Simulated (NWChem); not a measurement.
|  | SMILES | formula | geometry optimised at |
|---|---|---|---|
| A | [SiH3][Be][SeH] | BeSiH4Se | PBE0/def2-SVP |
| B | F[SiH2][SeH] | SiH3SeF | B3LYP/6-31G* (spherical d) |
| C | F[SiH](F)C | CH4F2Si | PBE0/def2-SVP |
| D | CCB(N)O | C2H8BNO | PBE0/def2-SVP |

Question: Rank by dipole moment, lowest first, as NWChem gives it at PBE0/def2-SVP. Flexible species stand in one conformer each, which need not be the lowest.

Answer: A (0.76 D), B (1.24 D), C (2.27 D), D (2.78 D)
